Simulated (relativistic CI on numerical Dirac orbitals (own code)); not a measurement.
Calculated at this level of theory: Dirac-Coulomb-Breit CI, separate exchange-only KLI orbitals for each configuration, model QED (radiative potential, 1s self-energy scaled to tabulated hydrogen-like ionisation energies up to Z = 110 and extrapolated), unscaled Slater integrals (own radial code, finite nucleus).

Configurations in the expansion (outside the closed core [Ne]): 3s²3p⁶3d⁷, 3s²3p⁵3d⁸, 3s²3p⁴3d⁹, 3s3p⁶3d⁸, 3p⁶3d⁹, 3s²3p⁶3d⁶4s, 3s3p⁵3d⁹, 3s²3p⁶3d⁶4p, 3s²3p⁶3d⁶4d, 3s²3p⁴3d⁸4s, 3s²3p⁵3d⁷4s, 3s²3p⁶3d⁵4s², 3s²3p⁶3d⁶4f, 3s²3p⁴3d⁸4p, 3s²3p⁶3d⁵4s4p, 3s²3p⁵3d⁷4p, 3s²3p⁴3d⁸4d, 3s²3p⁶3d⁵4s4d, 3s²3p⁶3d⁶5s, 3s²3p⁶3d⁵4p², 3s²3p⁵3d⁶4s², 3s²3p⁵3d⁷4d, 3s3p⁵3d⁸4s, 3s²3p⁶3d⁶5p, 3s²3p⁵3d⁷4f, 3s²3p⁶3d⁶5d, 3s3p⁶3d⁷4s, 3s²3p⁶3d⁶5f, 3s3p⁵3d⁸4d, 3s3p⁶3d⁷4p, 3s²3p⁵3d⁷5s, 3p⁶3d⁸4s, 3p⁶3d⁸4p, 3p⁶3d⁷4s². Levels of other configurations are missing.

At this charge energies of transitions that change n are usually good to better than 1 %, and those within a shell (Δn = 0) to a few per cent.

Outline of the computed level scheme of Ts XCIII. Lowest level of each configuration: 3s²3p⁶3d⁷ ⁴F9/2 at 0.00 eV; 3s²3p⁵3d⁸ ⁴G°11/2 at 1233.08 eV.

Some strong electric-dipole decays among the lowest 45 levels: 3s²3p⁵3d⁸ ²F°7/2 → 3s²3p⁶3d⁷ ⁴F9/2 (1.8e+13 s⁻¹); 3s²3p⁵3d⁸ ²G°9/2 → 3s²3p⁶3d⁷ ²H11/2 (1.5e+13 s⁻¹); 3s²3p⁵3d⁸ ⁴S°3/2 → 3s²3p⁶3d⁷ ⁴P5/2 (1.4e+13 s⁻¹); 3s²3p⁵3d⁸ ²G°7/2 → 3s²3p⁶3d⁷ ⁴F9/2 (1.4e+13 s⁻¹); 3s²3p⁵3d⁸ ²P°3/2 → 3s²3p⁶3d⁷ ²D5/2 (1.3e+13 s⁻¹); 3s²3p⁵3d⁸ ²P°1/2 → 3s²3p⁶3d⁷ ²P3/2 (1.1e+13 s⁻¹); 3s²3p⁵3d⁸ ²G°7/2 → 3s²3p⁶3d⁷ ²H9/2 (9.7e+12 s⁻¹); 3s²3p⁵3d⁸ ²D°5/2 → 3s²3p⁶3d⁷ ²D5/2 (9.1e+12 s⁻¹).

LS names give the leading component of a level, which can be under half, so a name can repeat, a term be missing and a line seem to break the LS rules.

Timing: the run behind this needed 7.4 s of wall time on one thread (processor not recorded).
